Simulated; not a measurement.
The gradient vanishes at this geometry of LaF2 (point group C2v).

```xyz
3

La     0.6734     0.4444     0.1278
F     -0.8474     0.9020    -1.2822
F      0.1741    -1.3464     1.1544
```
Charge 0, spin multiplicity 2.

Question: Minimum or saddle, according to PBE/def2-TZVP with def2 ECPs, unrestricted as run?

Answer: Minimum. Modes (cm⁻¹): 116, 525, 538. At this point <S²> = 0.75. Spin–orbit coupling is left out, which matters for heavy atoms. The multiplicity was held at 2; other spin states were not compared, and one may lie lower.
